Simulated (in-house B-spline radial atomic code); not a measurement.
Successive ionisation energies of darmstadtium; each step leads to the configuration of the next row (after the last: bare). Dirac energy differences include first-order Breit, QED and recoil terms. NIST's values go from ground level to ground level; the uncertainty of those that are theory runs from under 0.1 % in few-electron ions to several per cent in heavy many-electron ones. Computed with a B-spline radial code for spherical atoms: Dirac-Hartree-Fock, average of the configuration, finite nuclei.

For ions that NIST doesn't list, the configuration is carried over from the isoelectronic series.

```tsv
ion	configuration	ionisation energy (eV)	tabulated value (eV)	tabulated kind	computed minus tabulated (eV)	highest orbital	largest mean radius (bohr)
Ds89+	[Ar] 3d3	13457.9	13700	tabulated theory	-242	3d5/2	0.11803
Ds90+	[Ar] 3d2	13687.1	14000	tabulated theory	-313	3d5/2	0.11758
Ds91+	[Ar] 3d1	13917.9	14200	tabulated theory	-282	3d5/2	0.11713
Ds92+	[Ne] 3s2 3p6	?	?	tabulated theory	?	?	?
Ds93+	[Ne] 3s2 3p5	15948.1	15000	tabulated theory	948	3p3/2	0.11623
Ds94+	[Ne] 3s2 3p4	16162.0	15300	tabulated theory	862	3p3/2	0.11581
Ds95+	[Ne] 3s2 3p3	16377.0	15500	tabulated theory	877	3p3/2	0.11539
Ds96+	[Ne] 3s2 3p2	16593.1	18400	tabulated theory	-1807	3p3/2	0.11497
Ds97+	[Ne] 3s2 3p1	16810.4	18600	tabulated theory	-1790	3p3/2	0.11456
Ds98+	[Ne] 3s2	19138.7	19100	tabulated theory	39	3s1/2	0.10366
Ds99+	[Ne] 3s1	19375.9	19400	tabulated theory	-24	3s1/2	0.10335
Ds100+	[He] 2s2 2p6	40730.4	37400	tabulated theory	3330	2p3/2	0.044661
Ds101+	[He] 2s2 2p5	41325.7	37900	tabulated theory	3426	2p3/2	0.044438
Ds102+	[He] 2s2 2p4	?	?	tabulated theory	?	?	?
Ds103+	[He] 2s2 2p3	?	?	tabulated theory	?	?	?
Ds104+	[He] 2s2 2p2	43138.3	49800	tabulated theory	-6662	2p3/2	0.043781
Ds105+	[He] 2s2 2p1	43751.5	50700	tabulated theory	-6949	2p3/2	0.043566
Ds106+	[He] 2s2	51594.5	51600	tabulated theory	-6	2s1/2	0.04043
Ds107+	[He] 2s1	52230.5	-	-	-	2s1/2	0.040285
Ds108+	1s2	201116.4	201112	tabulated theory	4	1s1/2	0.010113
Ds109+	1s1	204374.3	204394	tabulated theory	-20	1s1/2	0.010059
```

Q: Fill in the row of Ds92+.

A: ionisation energy (eV): 15735.4; tabulated value (eV): 14800; computed minus tabulated (eV): 935; highest orbital: 3p3/2; largest mean radius (bohr): 0.11669.

Q: Fill in the row of Ds102+.

A: ionisation energy (eV): 41925.4; tabulated value (eV): 38500; computed minus tabulated (eV): 3425; highest orbital: 2p3/2; largest mean radius (bohr): 0.044217.

Q: Fill in the row of Ds103+.

A: ionisation energy (eV): 42529.6; tabulated value (eV): 39100; computed minus tabulated (eV): 3430; highest orbital: 2p3/2; largest mean radius (bohr): 0.043998.

Q: Where is the largest jump?

A: From Ds107+ to Ds108+, by a factor of 3.85 (52231 to 201120 eV); the highest orbital goes from 2s1/2 to 1s1/2.

Where a p, d or f electron is removed, the computed value is a mean over both j, so it misses the tabulated one by a part of the spin-orbit splitting; averaging over terms and missing correlation add to the gap, relatively most at low charge.

Cost: 21 timed runs behind this took 0.12 to 0.83 s of wall time each (median 0.42 s), on one thread (processor not recorded).
